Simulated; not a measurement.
CH6OSeSi can be A, `C[SiH](O)[SeH]`, or B, `CO[SiH2][SeH]`.

Program: an electronic-structure code. Geometries: PBE0-D4/def2-TZVP. ΔE: electronic, gas phase. CBS: MP2 limit from def2 TZ/QZ plus the TZ coupled-cluster correction, frozen cores. DFT in def2-TZVPP. For Se outer-core shells are correlated without core-valence functions, which leaves a few kJ/mol of doubt a bond. Scalar relativity is left out up to krypton. One conformer a species, not always the lowest.

Q: Which isomer does CCSD(T)/CBS put lower? Give the gap. (Best estimate.)

A: Computed: A, by 27.6 kcal/mol.

Q: Give E(B) − E(A) in kcal/mol with CCSD(T)/def2-TZVPP, r2SCAN-D4, CCSD(T)/def2-SVP, LDA (SPW92), BLYP-D4, ωB97M-V, PBE0-D4. (An estimate is asked.)

A: Computed: CCSD(T)/def2-TZVPP 26.8, r2SCAN-D4 27.9, CCSD(T)/def2-SVP 22.5, LDA (SPW92) 27.7, BLYP-D4 25.5, ωB97M-V 27.5, PBE0-D4 27.5. None reverses the order clearly.

Q: Does the order hold for the free energy at 298.15 K (harmonic terms from PBE0-D4)? (An estimate is asked.)

A: The calculation gave: Yes: G(B) − G(A) = +26.5 kcal/mol, for one conformer each. Modes under 60 cm⁻¹, often nearly free rotors, make the harmonic entropy too high.

Largest T1 diagnostic: 0.010.

At CCSD(T), def2-SVP lies −5.2 kcal/mol from the extrapolated value and def2-TZVPP −0.8 kcal/mol. Leaving LDA and LC-ωPBE aside and taking each functional with its dispersion term where it has one, the values, not all of them listed here, spread over 2.6 kcal/mol, from BLYP-D4 to r2SCAN0-D4. LDA lies +0.9 kcal/mol from PBE without D4.

Wall-clock times of runs on species here (10 atoms): LC-wPBE/def2-TZVPP single point, 1.5 s; r2SCAN-D4/def2-TZVPP single point (2 runs), 2.3 to 4.6 s each; wB97M-V/def2-TZVPP single point (2 runs), 6 to 11 s each; PBE0-D4/def2-TZVP vibrational analysis (2 runs), 77 s to 2.2 min each. They ran on 4 threads of Arm Neoverse V1 or Intel Xeon 6975P-C. The hosts were shared with other jobs. The program was a development build.
